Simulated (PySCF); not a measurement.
CH4ClF2InO, neutral, multiplicity 1. Atoms are numbered in the order given.

```xyz
10

In     0.1356     0.0318     0.3281
F     -0.2431     1.9507     0.3727
F      2.0036    -0.3958    -0.1553
Cl    -1.2133    -1.5073     1.4136
C     -0.3427     1.0916    -2.6757
O      0.0712    -0.0517    -1.9267
H      0.0329     2.0214    -2.2242
H     -1.4393     1.1074    -2.6599
H     -0.0035     0.9959    -3.7169
H      1.0345    -0.1869    -1.9942
```
Charge 0, spin multiplicity 1.

The structure is a stationary point at PBE0-D3(BJ)/def2-SVP. The structure was generated by enumeration; whether it is a known compound was not checked. The def2 effective core potentials stand for the cores of In; spin–orbit coupling is left out.

The numbers are results of IEF-PCM-ωB97X/def2-SVP (PySCF), not measurements.

The values are the electrostatic part of the solvation free energy, E(continuum) − E(gas) at the gas-phase geometry, in a cavity of scaled van der Waals radii (PySCF's table); cavitation and dispersion terms are not included. A continuum can't describe solvent molecules that bind to the metal. In vacuum the orbital gap is 11.57 eV. The dipole moment in vacuum is 3.86 D.

Computed values in water (ε = 78.36), 2-propanol (ε = 19.26), dimethylsulfoxide (ε = 46.83):
```tsv
solvent	ε	ΔG(elec) (kcal/mol)	dipole (D)	gap (eV)
water	78.36	-12.0	4.39	11.83
2-propanol	19.26	-11.3	4.36	11.81
dimethylsulfoxide	46.83	-11.8	4.38	11.83
```
